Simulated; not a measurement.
One change: `CB(C)O` becomes `CB(C)[SiH3]`.

PBE0-D4/def2-TZVP geometries, multiplicity 1. Each molecule was computed in one conformer, which needn't be the lowest.

```tsv
property	`CB(C)O`
HOMO energy (B3LYP/def2-TZVPP) / eV	-8.21
LUMO energy (PBE0/def2-TZVPP) / eV	0.69
HOMO–LUMO gap (PBE0/def2-TZVPP) / eV	9.10
HOMO energy (PBE0/def2-TZVPP) / eV	-8.41
size of the dipole moment (PBE/def2-TZVPP) / D	1.34
LUMO energy (ωB97M-V/def2-TZVPP) / eV	1.95
```

Problem. Give the same properties after the change, and the shifts. (Estimate.)

Solution. Computed: 
| property | `CB(C)[SiH3]` | shift |
| --- | --- | --- |
| HOMO energy (B3LYP/def2-TZVPP) / eV | -7.42 | 0.79 |
| LUMO energy (PBE0/def2-TZVPP) / eV | -1.31 | -2.00 |
| HOMO–LUMO gap (PBE0/def2-TZVPP) / eV | 6.28 | -2.82 |
| HOMO energy (PBE0/def2-TZVPP) / eV | -7.59 | 0.82 |
| size of the dipole moment (PBE/def2-TZVPP) / D | 1.40 | 0.06 |
| LUMO energy (ωB97M-V/def2-TZVPP) / eV | 0.66 | -1.29 |

With PBE0 the HOMO rises by 0.82 eV and the LUMO falls by 2.00 eV, so the gap narrows by about 2.82 eV. PBE moves the HOMO by 0.56 eV and ωB97M-V by 1.00 eV. The zero-point energy changes by 21.6 kJ/mol with +6 modes. Dipoles are sizes alone; their direction can turn.

B3LYP here is the variant with VWN-RPA as its local correlation; programs differ in this.

Positive LUMOs are unbound, so they and the gaps depend on the basis.

Wall times of runs on species here (11 to 13 atoms): PBE0-D4/def2-TZVPP single point (2 runs), 2.2 to 3.4 s each; B97M-V/def2-TZVPP single point (2 runs), 7 to 10 s each; PBE0-D4/def2-TZVP relaxation (2 runs), 38 to 44 s each; PBE0-D4/def2-TZVP vibrational analysis (2 runs), 1.8 to 3.3 min each. They ran on 2 to 4 threads of Arm Neoverse V2 (where recorded). Some hosts were shared with other jobs. The program was a development build.
